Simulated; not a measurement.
The gradient vanishes at this geometry of Ge2H10Si2 (drawn as [GeH3][SiH2][SiH2][GeH3]) (point group Cs).

```xyz
14

Ge     0.7569    -1.9761    -1.0132
Si    -0.0961     0.1373    -1.7091
Si    -0.6313     1.5890     0.0649
Ge    -0.2133     0.6858     2.2411
H      2.0498    -1.8018    -0.1984
H     -0.2684    -2.7180    -0.1390
H      1.0711    -2.8505    -2.2398
H     -1.3162    -0.0964    -2.5317
H      0.9204     0.7894    -2.5818
H     -2.0732     1.9511    -0.0266
H      0.1569     2.8440    -0.0846
H      0.3604    -0.7392     2.1572
H      0.7974     1.5596     3.0025
H     -1.5145     0.6255     3.0584
```
Charge 0, spin multiplicity 1.

Task: Minimum or saddle, according to PBE0/def2-TZVP, restricted as run?

Result: Saddle of order 2, 93i, 44i cm⁻¹. Vibrational wavenumbers (cm⁻¹): 93i, 44i, 50, 121, 128, 306 (the lowest ones). The lowest imaginary mode moves mainly H14, H13, H12. Stepping along it and relaxing lowers the energy by 8.26 kJ/mol: the bonds are kept (that point against this one: another conformation, Ge–Si–Si–Ge torsions 61° against 0°), and the point group is then C2 (minimum). Another start of this set ends 0.75 kJ/mol lower than the final point (same bonds; that end against this one: another conformation, Ge–Si–Si–Ge torsions 180° against 61°; C2h).
